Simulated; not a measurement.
Values are calculated unless marked as measured or tabulated.
The argon ion Ar+, 17 electrons, occupied as [Ne] 3s2 3p5 (the NIST ground configuration). Code: a radial shooting solver on a logarithmic mesh with Libxc functionals. Model: non-relativistic Kohn-Sham, PBEsol, spin-polarised, spherical densities, point nucleus; open shells are filled with parallel spins first.

Local quantities along the radius. ELF = 1/(1 + alpha^2) is the electron localisation function; alpha = (tau - tau_W)/tau_unif compares the Pauli kinetic energy density with that of the uniform gas (summed over spins); 4 pi r^2 rho is in e/bohr; s = |grad rho|/(2 (3 pi^2)^(1/3) rho^(4/3)) is the reduced gradient.

| r (bohr) | ELF | alpha | 4 pi r^2 rho | s |
|---|---|---|---|---|
| 0.004521 | 1.000 | 0.01201 | 0.8372 | 0.3924 |
| 0.005747 | 1.000 | 0.01275 | 1.295 | 0.3981 |
| 0.007306 | 1.000 | 0.01375 | 1.978 | 0.4055 |
| 0.009287 | 1.000 | 0.01515 | 2.977 | 0.4149 |
| 0.01181 | 1.000 | 0.01713 | 4.394 | 0.4273 |
| 0.01501 | 1.000 | 0.02004 | 6.330 | 0.4433 |
| 0.01908 | 0.999 | 0.02449 | 8.842 | 0.4644 |
| 0.02426 | 0.999 | 0.03161 | 11.88 | 0.4924 |
| 0.03083 | 0.998 | 0.04377 | 15.19 | 0.5295 |
| 0.0392 | 0.996 | 0.06615 | 18.26 | 0.5791 |
| 0.04983 | 0.988 | 0.1112 | 20.36 | 0.6444 |
| 0.06335 | 0.957 | 0.2113 | 20.77 | 0.7263 |
| 0.08053 | 0.832 | 0.4491 | 19.26 | 0.8108 |
| 0.1024 | 0.512 | 0.9764 | 16.63 | 0.8373 |
| 0.1301 | 0.265 | 1.667 | 14.68 | 0.6867 |
| 0.1654 | 0.284 | 1.586 | 15.14 | 0.4102 |
| 0.2103 | 0.539 | 0.9253 | 18.00 | 0.2933 |
| 0.2674 | 0.776 | 0.5366 | 20.75 | 0.3603 |
| 0.3399 | 0.856 | 0.4103 | 20.11 | 0.5175 |
| 0.4321 | 0.819 | 0.4693 | 15.19 | 0.7518 |
| 0.5493 | 0.485 | 1.030 | 8.810 | 1.038 |
| 0.6983 | 0.110 | 2.842 | 4.929 | 0.9030 |
| 0.8877 | 0.253 | 1.718 | 4.598 | 0.3016 |
| 1.128 | 0.771 | 0.5448 | 5.432 | 0.3439 |
| 1.435 | 0.875 | 0.3778 | 4.986 | 0.6020 |
| 1.824 | 0.832 | 0.4486 | 3.197 | 0.9658 |
| 2.318 | 0.657 | 0.7232 | 1.403 | 1.588 |
| 2.947 | 0.300 | 1.528 | 0.4090 | 2.837 |
| 3.747 | 0.052 | 4.274 | 0.07575 | 5.771 |
| 4.763 | 0.004 | 16.83 | 0.008011 | 14.22 |

On this mesh the ELF has minima near r = 0.15, 0.70 bohr, which separate the shells, and maxima near 0.34 (0.86), 1.4 (0.88).

Run time: the calculation behind this took 0.08 s of wall time on one thread (processor not recorded).
